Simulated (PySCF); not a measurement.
**What settings do to a single point of [WO(CN)4]−**

The sound run of [WO(CN)4]− (doublet) uses PySCF 2.14.0, UKS r2SCAN, W def2-SVP with ECP60, O def2-SVP, C def2-SVP, N def2-SVP; non-relativistic Hamiltonian with scalar-relativistic core potentials where named; density fitting; no spin-orbit coupling, grid (50, 194), threshold 1e-8 Eh and 55 cycles, at the relaxed geometry:

```xyz
10

W    -0.2864    0.0001    0.0724
O    -1.2688    0.0011    1.4549
C    -1.5081    0.0002   -1.6678
N    -2.2098    0.0006   -2.6064
C     1.7473   -0.0007    0.6807
N     2.8581   -0.0014    1.0538
C     0.1305    2.0016   -0.5029
N     0.3443    3.1167   -0.7933
C     0.1293   -2.0020   -0.5016
N     0.3463   -3.1161   -0.7931
```

There W1 has a Mulliken charge of 1.09 e and the dipole about the centre of mass is 2.99 D. Each run below changes one thing and starts from free metal ions and neutral atoms unless it says otherwise; with 55 cycles, smearing, a level shift and second-order steps follow where DIIS fails, and their cycles count. Energy shifts count from the sound run.

```json
{"change": "all coordinates × 1.05", "outcome": "converged", "cycles": "20", "energy shift (eV)": "1.24", "largest force component (eV/Å)": "5.43", "charge on W1 (e)": "1.15", "dipole about the centre of mass (D)": "2.99"}
{"change": "start from a density of up to 30 smeared cycles (not counted)", "outcome": "converged", "cycles": "12", "energy shift (eV)": "0.0000", "largest force component (eV/Å)": "0.02", "charge on W1 (e)": "1.09", "dipole about the centre of mass (D)": "2.99"}
{"change": "charge changed by -3, spin kept, limit 67 cycles", "outcome": "refused", "cycles": "–", "energy shift (eV)": "–", "largest force component (eV/Å)": "–", "charge on W1 (e)": "–", "dipole about the centre of mass (D)": "–"}
{"change": "cycle limit 3", "outcome": "not converged", "cycles": "3", "energy shift (eV)": "–", "largest force component (eV/Å)": "–", "charge on W1 (e)": "–", "dipole about the centre of mass (D)": "–"}
```

How does the run with this change end: grid (40, 110)?

outcome converged, cycles 18, energy shift (eV) 0.0285, largest force component (eV/Å) 0.07, charge on W1 (e) 1.09, dipole about the centre of mass (D) 2.99.

Started from ions, an open shell can land on another state than the sound run's, and that then enters the shifts.

Forces carry noise of the integration grid, about 0.01 to 0.03 eV/Å.

No frequency check is given that shows the relaxed geometry to be a minimum. Open shells may have lower solutions than the one found.

Time and hardware: 6 of the runs behind this (PySCF; inputs of 10 atoms; 1 unconverged or failed) lasted 3.6 s to 8.8 min of wall time each (median 16 s), on 4 threads of Intel Xeon 6975P-C (Granite Rapids). The hosts were shared with other jobs.
